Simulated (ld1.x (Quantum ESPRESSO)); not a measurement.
**Scattering properties, TM potential for K**

K (Z = 19), norm-conserving Troullier–Martins (Kleinman–Bylander form), made with ld1.x (Quantum ESPRESSO) 7.5 (PBEsol, scalar-relativistic). Core [Ne], reference 3s2 3p6 4s1 4p0. Waves: 3p (bound): rc 2.05 bohr; 3d channel at 0.05 Ry: rc 1.90 bohr; 3s (bound): rc 1.70 bohr. Local part: the s channel. Core correction: Bessel-smoothed model core inside 1.20 bohr.

Occupied shells without a wave of their own: 4s. They enter only through the test configuration that unscreens the potential, and ld1.x also counts them in the model core charge.

The phase is arctan(r·u′/u) with u = r·R(r), unwrapped; energies in Ry, scanned from -5 to 5 Ry. A pole is an energy at which the radial function vanishes at the test radius. The pseudo phase is shifted by a multiple of π to meet the all-electron one at the reference energy, and phase errors are pseudo minus all-electron; the curves can meet again beyond the range given. Levels narrower than the energy grid can be missing from the lists of poles.

Problem. For each channel, where are the poles, and over which energies does the pseudopotential scatter like the atom?

Solution.

| channel | radius (bohr) | reference energy (Ry) | poles, all-electron | poles, pseudo | unbroken range about the reference energy with phases within 0.05 rad | phase error 1 Ry above the reference energy (rad) |
| --- | --- | --- | --- | --- | --- | --- |
| s | 2.25 | -2.59 | -2.23 | -2.24, 4.92 | below 0.3 | -0.004 |
| p | 2.25 | -1.38 | -0.82 | -0.83 | below 1.4 | -0.004 |
| d | 2.25 | 0.05 | 1.30 | 1.29 | below 3.7 | -0.003 |

ld1.x takes every shell without a wave as core, so the model core holds the 4s electrons as well and exchange and correlation see them twice. This cancels in the reference configuration, but the file is broken for other ones, and its errors say nothing about a proper core correction.

Phases in the p channel:

| E (Ry) | all-electron | pseudo |
| --- | --- | --- |
| -5.00 | 1.347 | 1.347 |
| -4.74 | 1.339 | 1.338 |
| -4.48 | 1.329 | 1.329 |
| -4.22 | 1.318 | 1.317 |
| -3.96 | 1.305 | 1.304 |
| -3.70 | 1.289 | 1.288 |
| -3.44 | 1.270 | 1.268 |
| -3.18 | 1.245 | 1.243 |
| -2.92 | 1.212 | 1.210 |
| -2.66 | 1.164 | 1.162 |
| -2.40 | 1.089 | 1.086 |
| -2.14 | 0.948 | 0.944 |
| -1.88 | 0.603 | 0.597 |
| -1.62 | -0.361 | -0.364 |
| -1.36 | -1.164 | -1.164 |
| -1.10 | -1.440 | -1.441 |
| -0.84 | -1.565 | -1.567 |
| -0.58 | -1.639 | -1.642 |
| -0.32 | -1.692 | -1.696 |
| -0.06 | -1.735 | -1.741 |
| 0.20 | -1.774 | -1.782 |
| 0.46 | -1.812 | -1.824 |
| 0.72 | -1.853 | -1.869 |
| 0.98 | -1.898 | -1.922 |
| 1.24 | -1.953 | -1.988 |
| 1.50 | -2.022 | -2.076 |
| 1.76 | -2.113 | -2.201 |
| 2.02 | -2.243 | -2.391 |
| 2.28 | -2.436 | -2.693 |
| 2.54 | -2.731 | -3.134 |
| 2.80 | -3.139 | -3.603 |
| 3.06 | -3.568 | -3.949 |
| 3.32 | -3.898 | -4.168 |
| 3.58 | -4.116 | -4.307 |
| 3.84 | -4.260 | -4.401 |
| 4.10 | -4.358 | -4.469 |
| 4.36 | -4.429 | -4.519 |
| 4.62 | -4.482 | -4.559 |
| 4.88 | -4.524 | -4.592 |

The calculation behind this needed 1.1 s on one thread (processor not recorded).
